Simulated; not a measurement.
This geometry of CH3AsO2 (7 atoms, charge 0, multiplicity 1) is a first-order saddle point.

Method: RKS PBE/def2-SVP.

```xyz
7
Properties=species:S:1:pos:R:3
O -1.077 0.180 -1.394
C -0.811 0.744 -0.360
As 0.877 0.279 0.688
O 1.063 -1.397 -0.003
H -1.437 1.605 0.042
H 0.032 -0.192 1.890
H 1.414 -1.287 -0.908
```

(1) Which two structures does it join? (They come from a converged band through this point; their orientation in space is the band's.)

(2) How far does it lie above each of them?

## Answers

(1) No bond is made or broken. The dihedral H6–As3–O4–H7 goes from -153 to 83°.

Image 0:

```xyz
7
Properties=species:S:1:pos:R:3
O -1.325 0.190 -1.348
C -0.933 0.730 -0.343
As 0.851 0.302 0.534
O 1.039 -1.372 -0.154
H -1.514 1.565 0.169
H 0.107 -0.137 1.815
H 1.836 -1.346 -0.718
```

Image 8:

```xyz
7
Properties=species:S:1:pos:R:3
O -0.897 0.052 -1.279
C -0.655 0.725 -0.296
As 0.996 0.267 0.796
O 1.345 -1.161 -0.243
H -1.313 1.590 0.008
H 0.004 -0.342 1.846
H 0.581 -1.199 -0.877
```

(2) 0.3 kcal/mol above the first and 4.3 kcal/mol above the second. This is the barrier of this one path; another mechanism may lie lower.

The run took 86 s on 1 thread of Intel(R) Xeon(R) Platinum 8488C (Sapphire Rapids), with other jobs on the host, peak memory 0.27 GiB.
